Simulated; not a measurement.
Consider the substitution at a C–B bond: `F[SiH2]BC[SiH3]` + `[AsH3]` → `[SiH3]C[AsH2]` + `B[SiH2]F`.

Computed with an electronic-structure code on PBE0-D4/def2-TZVP structures; ΔE is electronic, products minus reactants. CCSD(T)/CBS is the MP2 limit (def2-TZVPP, def2-QZVPP) plus CCSD(T) − MP2 in def2-TZVPP, frozen cores. DFT in def2-TZVPP. For As outer-core shells are correlated without core-valence functions, which leaves a few kJ/mol of doubt a bond. Scalar relativity is left out up to krypton. One conformer a species, not always the lowest.

**Question.** Is it downhill or uphill in electronic energy at CCSD(T)/CBS, and by how much? (Best estimate.)

**Answer.** Computed: Uphill: ΔE = +53.2 kJ/mol.

**Question.** What do these levels give: PBE-D4, ωB97X-V, ωB97M-V, PBE, PBE0, HF/def2-TZVPP, MP2/def2-TZVPP, CCSD(T)/def2-TZVPP, HF/def2-QZVPP, MP2/def2-QZVPP, HF/CBS(def2), CCSD/CBS(def2)? (An estimate is asked.)

**Answer.** Computed: PBE-D4 64.1, ωB97X-V 55.4, ωB97M-V 58.4, PBE 63.5, PBE0 60.9, HF/def2-TZVPP 43.9, MP2/def2-TZVPP 50.3, CCSD(T)/def2-TZVPP 52.3, HF/def2-QZVPP 44.1, MP2/def2-QZVPP 50.9, HF/CBS(def2) 44.1, CCSD/CBS(def2) 51.8 kJ/mol.

Largest T1 diagnostic among the species: 0.012.

In def2-TZVPP, CCSD(T) changes the Hartree–Fock value by +8.4 kJ/mol (the triples alone add +1.4 kJ/mol) and MP2 changes it by +6.4 kJ/mol.

Wall-clock times of runs on species here (4 to 13 atoms): PBE-D4/def2-TZVPP single point (4 runs), 0.35 to 3.7 s each on 2 to 4 threads; CCSD(T)/def2-QZVPP single point, 2.5 min on 2 threads. They ran on Arm Neoverse V1 or Intel Xeon Platinum 8488C (where recorded). Some hosts were shared, and the program was a development build.
